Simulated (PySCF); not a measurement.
Structure problem from calculated spectra and properties.

Formula: C7H5NO2.

| Property | Result |
| --- | --- |
| Triplet | lowest triplet excitation (Tamm–Dancoff): 3.53 eV [TDA PBE0/def2-SVPD] |
| UV, first state | lowest singlet excitation: 4.94 eV (251 nm, f = 0.115) [TDDFT PBE0/def2-SVPD] |
| 13C NMR | chemical shifts (computed TMS as zero) by class: 171.9 (1 C), 164.5 (1 C), 149.1 (1 C), 127.9 (1 C), 122.3 (1 C), 117.6 (1 C), 98.0 (1 C) ppm [GIAO PBE0/pcSseg-1] |
| Polarisability | 92.1 au [PBE0/def2-SVPD] |
| Dipole | 2.49 D [PBE0/def2-SVPD] |
| Rotational structure | rotational constants A, B, C: 3.584, 1.071, 0.825 GHz [GFN2-xTB] |
| 1H NMR | chemical shifts (computed TMS as zero) by class: 8.53 (1 H), 7.95 (1 H), 7.25 (1 H), 6.99 (1 H), 4.64 (1 H) ppm [GIAO PBE0/pcSseg-1] |
| NMR, other nuclei | isotropic shieldings of nuclei other than C and H, by class: -154 (1 N), -19 (1 O), 206 (1 O) ppm [GIAO PBE0/pcSseg-1] |
| UV, strongest line | among the 6 lowest singlet transitions: S5 at 6.09 eV (203 nm, f = 0.263) [TDDFT PBE0/def2-SVPD] |

Gas-phase values; electronic properties from PySCF, density fitting. Levels stand in brackets. NMR shifts are as computed; neighbouring signals can stand in another order in a measured spectrum. Isolated species at its GFN2-xTB geometry (one conformer only). Each NMR value is the plain mean over a class of atoms that symmetry, rotation or inversion makes alike.

Question: What is the compound? Reason from the data.

Answer: Numbering: `[OH:1][c:2]1[cH:3][cH:4][c:5]2[cH:6][n:7][o:8][c:9]2[cH:10]1`. Its formula, C7H5NO2, gives 6 degrees of unsaturation: 2 rings and 4 π bonds in the structure found (Kekulé form). 7 carbons fall into 7 classes; from least to most shielded: ring-fusion aromatic carbon [C9] (171.9 ppm), aromatic carbon bearing oxygen [C2] (164.5 ppm), aromatic CH next to a ring nitrogen [C6] (149.1 ppm), aromatic CH carbon [C4] (127.9 ppm), ring-fusion aromatic carbon [C5] (122.3 ppm), aromatic CH carbon [C3] (117.6 ppm), aromatic CH carbon [C10] (98.0 ppm). Hydrogen classes from least to most shielded: 1 H on an aromatic CH next to a ring nitrogen, C6 (8.53 ppm), 1 H on an aromatic CH carbon, C4 (7.95 ppm), 1 H on an aromatic CH carbon, C3 (7.25 ppm), 1 H on an aromatic CH carbon, C10 (6.99 ppm), 1 H on a phenol-type oxygen, O1 (4.64 ppm). The other shieldings belong to: -154 ppm, pyridine-type nitrogen [N7]; -19 ppm, ring oxygen [O8]; 206 ppm, phenol-type oxygen [O1]. The optimised geometry has point group Cs and is an asymmetric top. Structure: `c1c2cnoc2cc(O)c1`. Computed isomers that give other values at the same levels: `O=CC#CC#CCNC=O` (13C chemical shifts (computed TMS as zero) by class: 180.2 (1 C), 159.8 (1 C), 98.4 (1 C), 88.9 (1 C), 78.1 (1 C), 74.6 (1 C), 28.7 (1 C) ppm); `C=NC1=CC(=O)C(=O)C=C1` (13C chemical shifts (computed TMS as zero) by class: 185.5 (1 C), 183.8 (1 C), 161.7 (1 C), 152.9 (1 C), 142.5 (1 C), 136.1 (1 C), 110.7 (1 C) ppm); `c1coc(-c2cocn2)c1` (13C chemical shifts (computed TMS as zero) by class: 155.3 (1 C), 154.2 (1 C), 146.9 (1 C), 141.4 (1 C), 138.2 (1 C), 118.6 (1 C), 116.8 (1 C) ppm). The assignments are read from this structure; whether some other isomer fits the data as well wasn't checked.

Conformer computed: `[OH:1][c:2]1[cH:3][cH:4][c:5]2[cH:6][n:7][o:8][c:9]2[cH:10]1`: H–O1–C2–C3 180°.

Wall-clock times with 15 atoms in the input: PBE0/pcSseg-1 NMR shielding (4 runs), 23 to 60 s each; TDDFT PBE0/def2-SVPD, 38 s. They ran on one thread of Arm Neoverse N1 or Arm Neoverse V2 (where recorded). This isn't a like-for-like benchmark. Some hosts were shared, so the times are rough.
